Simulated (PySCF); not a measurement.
## Removing the step error of a finite difference

System: AgF (SMILES [F][Ag]), singlet, geometry from GFN2-xTB (such geometries of metal compounds can be far from the true shape) (core potentials on Ag). Level: B3LYP/def2-SVPD, polarisability (PySCF). Sums are taken with unrounded values, so a last digit can differ.

Second differences of the energy in a field along z gave a polarisability along z of 28.847 bohr³ at step 0.005 and 29.370 bohr³ at step 0.02 (atomic units).

**Question.** Extrapolate to zero step.

**Answer.** The leading error of a symmetric difference goes as h², so A(h) = A0 + c h². Then c = (29.370 - (28.847))/(0.02² - 0.005²) = 1400 (atomic units) and A0 = 28.847 - c × 0.005² = 28.812 bohr³. The analytic value from the same program and level is 28.813 bohr³: the smaller step missed it by 0.033, the extrapolation by -0.002.
